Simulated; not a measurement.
Values are calculated unless marked as measured or tabulated.
Ionisation of neutral bohrium, [Rn] 5f14 6d5 7s2, to Bh+, [Rn] 5f14 6d4 7s2, under several functionals. Scalar-relativistic Kohn-Sham, spin-polarised, spherical densities, point nucleus; open shells are filled with parallel spins first (spin-orbit coupling, left out, can overturn this in heavy ions); a radial shooting solver on a logarithmic mesh with Libxc functionals.

functional,E(Bh) (hartree),Exc (hartree),IE (eV),-e(HOMO) (eV),<r> HOMO (bohr),IE error (eV)
"LDA (Slater exchange, VWN5 correlation)",-41549.3159,-606.9619,9.599,5.390,2.176,+1.899
XLYP,-41572.6697,-629.8466,9.157,4.957,2.186,+1.457
Wu-Cohen GGA,-41566.7868,-624.0829,9.475,5.273,2.177,+1.775
B86b exchange with PBE correlation,-41571.6218,-628.8661,9.460,5.266,2.178,+1.760
SOGGA,-41558.9743,-616.4097,9.417,5.222,2.175,+1.717
PBE,-41569.2775,-626.5598,9.453,5.260,2.178,+1.753
"LDA (Slater exchange, Perdew-Wang correlation)",-41549.2711,-606.9165,9.590,5.381,2.176,+1.890
"LDA (Slater exchange, Perdew-Zunger correlation)",-41549.2836,-606.9284,9.550,5.343,2.178,+1.850

NIST Atomic Spectra Database: 7.7 eV (semi-empirical). Closest: XLYP. The Delta-SCF values span 0.44 eV, the total energies 23.40 hartree. The highest occupied level is 6d. Open shells are spherical and high-spin; term and fine-structure splittings are not resolved. Spin-orbit splitting is averaged out at the scalar-relativistic level.

Cost: 16 timed runs behind this took 0.51 to 0.58 s of wall time each (median 0.54 s), on one thread (processor not recorded).
